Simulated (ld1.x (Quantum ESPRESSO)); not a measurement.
Building the ultrasoft potential for Co (PBE, scalar-relativistic).

Input for ld1.x (Quantum ESPRESSO) 7.5:

```
&input
   title='Co', zed=27., rel=1, dft='PBE', iswitch=3,
   config='[Ar] 3d7 4s0 4p0',
   nld=3, rlderiv=1.70, eminld=-11.0, emaxld=5.0, deld=0.04
 /
 &inputp
   pseudotype=3, tm=.true., lloc=-2, rcloc=1.35,
   nlcc=.true., new_core_ps=.true.,
   which_augfun='PSQ', rmatch_augfun_nc=.true.,
   file_pseudopw='Co.UPF', file_wfcaegen='ae.wfc', file_wfcncgen='nc.wfc', file_beta='beta', file_chi='chi', file_wfcusgen='us.wfc'
 /
6
3S  1  0   2.00   0.00  1.00  1.25  0.0
4S  2  0   0.00   0.00  1.00  1.25  0.0
3P  2  1   6.00   0.00  1.30  1.55  0.0
4P  3  1   0.00   0.00  1.30  1.55  0.0
3D  3  2   7.00   0.00  1.00  1.35  0.0
3D  3  2   0.00  -0.65  1.00  1.35  0.0
 &test
   configts(1)='3s2 3p6 3d7 4s0 4p0'
 /
```

Command:

```bash
ld1.x < Co.in > Co.out
```

Resulting log (shortened: banner, matrices, multipoles, cross overlaps and the repeated all-electron block are left out):

```
Program LD1 v.7.5
     --------------------------- All-electron run ----------------------------

     Co
     scalar relativistic calculation

     atomic number is 27.00
     dft =PBE   lsd =0 sic =0 latt =0  beta=0.20 tr2=1.0E-14
     Exchange-correlation= PBE
                           (   1   4   3   4   0   0   0)
     mesh =1193 r(mesh) =  99.89935 a.u. xmin = -7.00 dx = 0.01250
     1 Ry =  13.60569312 eV, c = 137.03599908

     n l     nl                  e(Ry)          e(Ha)          e(eV)
     1 0     1S 1( 2.00)      -559.4993      -279.7496     -7612.3754
     2 0     2S 1( 2.00)       -67.4564       -33.7282      -917.7911
     2 1     2P 1( 6.00)       -57.9735       -28.9867      -788.7695
     3 0     3S 1( 2.00)        -8.9286        -4.4643      -121.4802
     3 1     3P 1( 6.00)        -6.2277        -3.1138       -84.7321
     3 2     3D 1( 7.00)        -1.9892        -0.9946       -27.0639
     4 0     4S 1( 0.00)        -1.5387        -0.7693       -20.9350
     4 1     4P 1( 0.00)        -1.0784        -0.5392       -14.6725

     final scf error:  3.8E-15 reached in  30 iterations

     Etot =   -2784.397424 Ry,   -1392.198712 Ha,  -37883.656885 eV

     Ekin =    2820.406555 Ry,    1410.203278 Ha,   38373.586070 eV
     Encl =   -6635.590034 Ry,   -3317.795017 Ha,  -90281.801688 eV
     Eh   =    1148.620676 Ry,     574.310338 Ha,   15627.780431 eV
     Exc  =    -117.834621 Ry,     -58.917311 Ha,   -1603.221697 eV

     normalization and overlap integrals

     s(1S/1S) =  1.000000  <r> =   0.0562  <r2> =    0.0042  r(max) =   0.0366
     s(2S/2S) =  1.000000  <r> =   0.2554  <r2> =    0.0770  r(max) =   0.2131
     s(2P/2P) =  1.000000  <r> =   0.2249  <r2> =    0.0621  r(max) =   0.1723
     s(3S/3S) =  1.000000  <r> =   0.7743  <r2> =    0.6924  r(max) =   0.6731
     s(3P/3P) =  1.000000  <r> =   0.8164  <r2> =    0.7864  r(max) =   0.6816
     s(3D/3D) =  1.000000  <r> =   1.0215  <r2> =    1.3599  r(max) =   0.6648
     s(4S/4S) =  1.000000  <r> =   2.4230  <r2> =    6.6619  r(max) =   2.0994
     s(4P/4P) =  1.000000  <r> =   2.9038  <r2> =    9.6026  r(max) =   2.5009

     ------------------------ End of All-electron run ------------------------

     --------------------- Generating US pseudopotential ---------------------

      Generating local potential from pseudized AE potential:
      Matching radius rcloc =   1.3500
      Enforcing V''(0)=0 (lloc=-2)

      Local pseudo, rcloc= 1.355 Estimated cut-off energy=    17.18 Ry

      Computing core charge for nlcc:

       r > 0.37 : true rho core
      Core charge pseudized with two Bessel functions
      Integrated core pseudo-charge :   7.21
      Wfc-us  3S rcutus= 1.258  Estimated cut-off energy=    34.06 Ry
      Wfc-us  4S rcutus= 1.258  Estimated cut-off energy=    69.51 Ry
      Wfc-us  3P rcutus= 1.536  Estimated cut-off energy=    36.46 Ry
      Wfc-us  4P rcutus= 1.536  Estimated cut-off energy=    69.51 Ry
      Wfc-us  3D rcutus= 1.355  Estimated cut-off energy=    63.05 Ry
      Wfc-us  3D rcutus= 1.355  Estimated cut-off energy=    80.43 Ry

     Q pseudized with Bessel functions
     Expected ecutrho=     403.6106 due to l1=  2   l2=  2

     ------------------- End of pseudopotential generation -------------------

     Computing logarithmic derivative in   1.70819
     Computing logarithmic derivative in   1.70819
     Computing the partial wave expansion
     R is outside the sphere for l=    0 j= 0.00
     R is outside the sphere for l=    0 j= 0.00
     R is outside the sphere for l=    1 j= 0.00
     R is outside the sphere for l=    1 j= 0.00
     R is outside the sphere for l=    2 j= 0.00
     R is outside the sphere for l=    2 j= 0.00

     ---------------------- Testing the pseudopotential ----------------------

     Co
     scalar relativistic calculation

     atomic number is 27.00   valence charge is 17.00
     dft =PBE   lsd =0 sic =0 latt =0  beta=0.20 tr2=1.0E-14
     mesh =1193 r(mesh) =  99.89935 xmin = -7.00 dx = 0.01250

     n l     nl             e AE (Ry)        e PS (Ry)    De AE-PS (Ry)
     1 0     3S   1( 2.00)       -8.92863       -8.92862       -0.00001
     2 1     3P   1( 6.00)       -6.22769       -6.22769       -0.00000
     3 2     3D   1( 7.00)       -1.98916       -1.98917        0.00000
     2 0     4S   1( 0.00)       -1.53869       -1.53868       -0.00001
     3 1     4P   1( 0.00)       -1.07841       -1.07840       -0.00001

     eps = 1.4E-15  iter =  4

     Etot =   -2784.397424 Ry,   -1392.198712 Ha,  -37883.656885 eV
     Etotps =  -330.728385 Ry,    -165.364192 Ha,   -4499.788910 eV

     Ekin =      66.726202 Ry,      33.363101 Ha,     907.856234 eV
     Encl =    -540.888132 Ry,    -270.444066 Ha,   -7359.157939 eV
     Ehrt =     230.446696 Ry,     115.223348 Ha,    3135.387020 eV
     Ecxc =     -71.530006 Ry,     -35.765003 Ha,    -973.215313 eV
     (Ecc =     -38.719374 Ry,     -19.359687 Ha,    -526.803927 eV)
     Epseu=     -15.483144 Ry,      -7.741572 Ha,    -210.658912 eV

     ---------------------- End of pseudopotential test ----------------------
```

Generation and configuration tests took about 5.7 s on one core of a shared server CPU.

Transferability test of the new file with ld1.x, input:

```
&input
   title='Co', zed=27., rel=1, dft='PBE', iswitch=2,
   config='[Ar] 3d7 4s0 4p0'
 /
 &test
   file_pseudo='Co.UPF', nconf=8,
   configts(1)='3s2 3p6 3d7 4s0 4p0',
   configts(2)='3s2 3p6 3d7 4s2 4p0',
   configts(3)='3s2 3p6 3d7 4s1 4p0',
   configts(4)='3s2 3p6 3d6 4s0 4p0',
   configts(5)='3s2 3p6 3d7.5 4s1.5 4p0',
   configts(6)='3s2 3p6 3d6 4s2 4p0',
   configts(7)='3s2 3p5 3d7 4s2 4p0',
   configts(8)='3s2 3p6 3d8 4s1 4p0'
 /
```

```bash
ld1.x < Co.test.in > Co.test.out
```

Pseudopotential blocks of its output, shortened (energy terms left out; the distinct warnings before each block abridged to one line each):

```
     ---------------------- Testing the pseudopotential ----------------------

     n l     nl             e AE (Ry)        e PS (Ry)    De AE-PS (Ry)
     1 0     3S   1( 2.00)       -8.92863       -8.92862       -0.00001
     2 1     3P   1( 6.00)       -6.22769       -6.22769       -0.00000
     3 2     3D   1( 7.00)       -1.98916       -1.98917        0.00000
     2 0     4S   1( 0.00)       -1.53869       -1.53868       -0.00001
     3 1     4P   1( 0.00)       -1.07841       -1.07840       -0.00001

     eps = 1.4E-15  iter =  4

     Etot =   -2784.397424 Ry,   -1392.198712 Ha,  -37883.656885 eV
     Etotps =  -330.728385 Ry,    -165.364192 Ha,   -4499.788910 eV

     ---------------------- End of pseudopotential test ----------------------

          ---------------------- Testing the pseudopotential ----------------------

     n l     nl             e AE (Ry)        e PS (Ry)    De AE-PS (Ry)
     1 0     3S   1( 2.00)       -7.52658       -7.52696        0.00038
     2 1     3P   1( 6.00)       -4.82419       -4.82517        0.00098
     3 2     3D   1( 7.00)       -0.60298       -0.60251       -0.00047
     2 0     4S   1( 2.00)       -0.40202       -0.40211        0.00009
     3 1     4P   1( 0.00)       -0.09383       -0.09344       -0.00039

     eps = 5.6E-15  iter = 12

     Etot =   -2786.294851 Ry,   -1393.147426 Ha,  -37909.472698 eV
     Etotps =  -332.626108 Ry,    -166.313054 Ha,   -4525.608751 eV
     dEtot_ae =      -1.897427 Ry
     dEtot_ps =      -1.897723 Ry,   Delta E=       0.000296 Ry

     ---------------------- End of pseudopotential test ----------------------

          ---------------------- Testing the pseudopotential ----------------------

     n l     nl             e AE (Ry)        e PS (Ry)    De AE-PS (Ry)
     1 0     3S   1( 2.00)       -8.17488       -8.17509        0.00021
     2 1     3P   1( 6.00)       -5.47350       -5.47404        0.00054
     3 2     3D   1( 7.00)       -1.24646       -1.24618       -0.00028
     2 0     4S   1( 1.00)       -0.93803       -0.93810        0.00007
     3 1     4P   1( 0.00)       -0.54886       -0.54845       -0.00041

     eps = 4.8E-15  iter = 10

     Etot =   -2785.631149 Ry,   -1392.815574 Ha,  -37900.442564 eV
     Etotps =  -331.962253 Ry,    -165.981126 Ha,   -4516.576542 eV
     dEtot_ae =      -1.233725 Ry
     dEtot_ps =      -1.233868 Ry,   Delta E=       0.000144 Ry

     ---------------------- End of pseudopotential test ----------------------

          BEWARE! Errors in PS-KS equations
     Warning: n=1, l=0 expected 0 nodes, found 1
     Warning: n=2, l=0 expected 1 nodes, found 4
     Warning: n=2, l=1 expected 0 nodes, found 1
     ---------------------- Testing the pseudopotential ----------------------

     n l     nl             e AE (Ry)        e PS (Ry)    De AE-PS (Ry)
     1 0     3S   1( 2.00)      -10.34477       -4.92035       -5.42442  !
     2 1     3P   1( 6.00)       -7.62638       -7.62638        0.00000
     3 2     3D   1( 6.00)       -3.31966       -0.18893       -3.13073  !
     2 0     4S   1( 0.00)       -2.38146       -2.38146        0.00000
     3 1     4P   1( 0.00)       -1.82341       -1.82341        0.00000

     eps = 3.7E-15  iter = 30

     Etot =   -2781.761040 Ry,   -1390.880520 Ha,  -37847.787048 eV
     Etotps =   -95.451983 Ry,     -47.725991 Ha,   -1298.690386 eV
     dEtot_ae =       2.636384 Ry
     dEtot_ps =     235.276402 Ry,   Delta E=    -232.640018 Ry

     ---------------------- End of pseudopotential test ----------------------

          ---------------------- Testing the pseudopotential ----------------------

     n l     nl             e AE (Ry)        e PS (Ry)    De AE-PS (Ry)
     1 0     3S   1( 2.00)       -7.33578       -7.33591        0.00013
     2 1     3P   1( 6.00)       -4.63891       -4.63938        0.00047
     3 2     3D   1( 7.50)       -0.44423       -0.44418       -0.00005
     2 0     4S   1( 1.50)       -0.35944       -0.35945        0.00001
     3 1     4P   1( 0.00)       -0.07538       -0.07526       -0.00011

     eps = 6.1E-15  iter = 11

     Etot =   -2786.365447 Ry,   -1393.182723 Ha,  -37910.433198 eV
     Etotps =  -332.696538 Ry,    -166.348269 Ha,   -4526.567000 eV
     dEtot_ae =      -1.968023 Ry
     dEtot_ps =      -1.968153 Ry,   Delta E=       0.000131 Ry

     ---------------------- End of pseudopotential test ----------------------
```

The test run then stopped with an error in chargeps: “negative rho”.
